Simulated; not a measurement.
Isolated molecules relaxed with PBE0-D4/def2-TZVP; ΔE leaves out vibrations. CCSD(T)/CBS adds triple-zeta CCSD(T) − MP2 to the extrapolated MP2 energy (def2 sets, frozen cores). This one scheme is used for every species. DFT in def2-TZVPP. One conformer a species, not always the lowest.

Consider the formal exchange of groups at the Si–Si bond: `O[SiH2][SiH](O)[SiH3]` + `NC=O` → `O[SiH2][SiH3]` + `O=CN[SiH2]O`.

```
    level  ΔE (eV)
r2SCAN-D4    -0.79
  PBE0-D4    -0.68
   B2PLYP    -0.87
      PBE    -0.62
```

**Question.** What does CCSD(T)/CBS give? (Estimate.)

**Answer.** The program gave: -0.87 eV. The listed levels differ from it by 0.08, 0.19, 0.00, 0.25 eV.

Largest T1 diagnostic among the species: 0.016.

From PBE to PBE0 (25 % exact exchange), in def2-TZVPP and without D4, ΔE moves by −0.07 eV. In def2-TZVPP, CCSD(T) changes the Hartree–Fock value by +0.12 eV (the triples alone add +0.01 eV) and MP2 changes it by +0.06 eV.

CCSD(T)/CBS has its own doubt, a few kJ/mol and more with outer-core shells, so smaller differences from it don't rank the levels.

Wall times of runs on species here: CCSD(T)/def2-TZVPP single point (4 runs), 1.8 s to 5.7 min each. They ran on 2 to 4 threads of various AMD EPYC and Arm Neoverse processors, plus one NVIDIA H100 GPU for one of the runs. Shared hosts and GPUs; development build.
